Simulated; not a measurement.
Reactions of `O[SiH](O)[SiH3]`.

Calculated with an electronic-structure code (gas phase, PBE0-D4/def2-TZVP geometries, no zero-point term in ΔE). CCSD(T)/CBS is the MP2 limit (def2-TZVPP, def2-QZVPP) plus CCSD(T) − MP2 in def2-TZVPP, frozen cores. Small cases extrapolate CCSD(T) itself. DFT in def2-TZVPP. Open shells (•) are unrestricted, without spin–orbit coupling. Bonds to Se are less sure, by a few kJ/mol each and by 10 to 20 or more in all where they break to atoms, as the def2 sets lack core-valence functions. Scalar relativity is left out up to krypton. One conformer a species, not always the lowest.

| reaction | B2PLYP (kJ/mol) | MP2/CBS(def2) (kJ/mol) | CCSD/CBS(def2) (kJ/mol) | HF/CBS(def2) (kJ/mol) |
| --- | --- | --- | --- | --- |
| `O[SiH](O)[SiH3]` + CH₃OH → `CO[SiH](O)[SiH3]` + H₂O | -1 | -7 | -5 | 1 |
| `O[SiH](O)[SiH3]` + HCl → `O[SiH]([SiH3])Cl` + H₂O | 0 | -10 | -4 | 3 |
| `O[SiH](O)[SiH3]` + `[OH]`• → `O[Si](O)[SiH3]`• + H₂O | -120 | -147 | -117 | -44 |
| `O[SiH](O)[SiH3]` + H₂Se → `O[SiH]([SiH3])[SeH]` + H₂O | 41 | 24 | 33 | 56 |
| `O[SiH](O)[SiH3]` → H• + `O[Si](O)[SiH3]`• | 393 | 397 | 406 | 322 |
| `O[SiH](O)[SiH3]` + H–F → `O[SiH](F)[SiH3]` + H₂O | -45 | -41 | -44 | -52 |
| `O[SiH](O)[SiH3]` + `CCl` → `O[SiH]([SiH3])CCl` + H₂O | 115 | 104 | 107 | 130 |
| `O[SiH](O)[SiH3]` + `CN[SiH](O)O` → `CN([SiH3])[SiH](O)O` + `O[SiH2]O` | -58 | -70 | -60 | -66 |
| `O[SiH](O)[SiH3]` + NH₃ → `N[SiH](O)O` + SiH₄ | -86 | -90 | -87 | -102 |
| `O[SiH](O)[SiH3]` + `[OH]`• → `O[SiH](O)[SiH2]`• + H₂O | -131 | -162 | -132 | -59 |

(1) Give the CCSD(T)/CBS values in the same order. (Best estimate.)

Largest T1 diagnostic: 0.016, for `O[Si](O)[SiH3]`•.

Extrapolated directly: `O[SiH](O)[SiH3]` + NH₃ → `N[SiH](O)O` + SiH₄.

Answers

(1) The calculation gave: -6, -5, -124, 29, 405, -43, 104, -60, -84, -138 kJ/mol.

Wall-clock times of runs on species here (2 to 15 atoms): PBE0-D4/def2-TZVPP single point (21 runs), 0.15 to 6 s each on 2 to 4 threads, plus one NVIDIA H100 GPU for one of the runs; MP2/def2-QZVPP single point (10 runs), 4.1 to 41 s each on 2 to 4 threads, plus one NVIDIA H100 GPU for one of the runs. They ran on various AMD EPYC and Arm Neoverse processors (where recorded). Some hosts and some GPUs were shared with other jobs. The program was a development build.
